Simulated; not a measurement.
Values are calculated unless marked as measured or tabulated.
Q: These are the eigenvalues of the occupied orbitals of an atom or ion with whole-number occupations (eV). Code: a radial shooting solver on a logarithmic mesh with Libxc functionals. Model: scalar-relativistic Kohn-Sham, PBE, spin-polarised, spherical densities, finite nucleus; Fermi nuclear charge, rms radius of each element as measured or else 0.836 A^(1/3) + 0.57 fm.

1s up: -146019.7
1s down: -146019.6
2s up: -31002.90
2s down: -30996.12
2p up: -25601.23
2p down: -25595.20
3s up: -10481.50
3s down: -10477.99
3p up: -8996.016
3p down: -8992.099
3d up: -7903.652
3d down: -7897.714
4s up: -4883.797
4s down: -4866.443
4p up: -4343.430
4p down: -4326.393
4d up: -3909.158

Which element is it, and in what charge state? The configuration may be excited. Open shells, if any, are filled with parallel spins first.

A: Z = 100, fermium, charge +60: Fm60+ in [Kr] 4d4. The list shows which subshells hold electrons but not how many an open one holds; the 1s level, -5366.1 hartree, gives Z - s = 103.6 by -(Z - s)^2/2, which with screening and relativity narrows Z to a few neighbours, and the depths of the outer levels then fix element, charge and occupations together.

Time and hardware: the calculation behind this needed 0.22 s on one thread (processor not recorded).
